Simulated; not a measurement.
P2+, configuration [Ne] 3s2 3p1 (the NIST ground configuration).

Calculated with a radial shooting solver on a logarithmic mesh with Libxc functionals: scalar-relativistic Kohn-Sham, PBEsol, spin-polarised, spherical densities, finite nucleus; open shells are filled with parallel spins first; Fermi nuclear charge, rms radius 3.1889 fm.

Energy parts (eV):
total: -9259.134
kinetic: 9287.657
electron-nucleus: -21811.118
Hartree: 3857.467
exchange-correlation: -593.141

Orbitals (lengths in bohr, moments of r in powers of bohr):
orbital	occ.	eigenvalue (eV)	<r^4>
1s up	1	-2104.469	0.0005425
1s down	1	-2104.320	0.0005423
2s up	1	-197.1043	0.1902
2s down	1	-196.9475	0.1895
2p up	3	-147.9548	0.1903
2p down	3	-147.7417	0.1892
3s up	1	-34.5022	19.08
3s down	1	-33.0942	19.45
3p up	1	-24.8254	32.70
3p down	0	-23.4499	34.42
3d up	0	-12.4117	119.1
3d down	0	-11.2840	141.6
4s up	0	-10.8866	581.6

The highest occupied level is 3p up at -24.825 eV. The electron density at the nucleus is 2389 e/bohr^3 (large components only). For comparison, the ionisation energy in NIST's Atomic Spectra Database is 30.203 eV (measured). In exact Kohn-Sham theory the highest level is minus the ionisation energy, but local and semilocal functionals leave it too shallow, through self-interaction and a potential that decays too fast; potentials with the right tail come closer. The spin density at the nucleus is -0.1547 e/bohr^3 (1s -0.1011, 2s 0.0274, 3s -0.0809). The density falls to 0.001 e/bohr^3 at r = 3.45 bohr. Summed over all electrons, <r^2> = 13.87 bohr^2, which gives a Langevin (diamagnetic) susceptibility term of -11 x 10^-6 cm^3/mol. Spin moment in Bohr magnetons: 1.

Run time: the calculation behind this took 0.12 s (wall time) on one thread (processor not recorded).
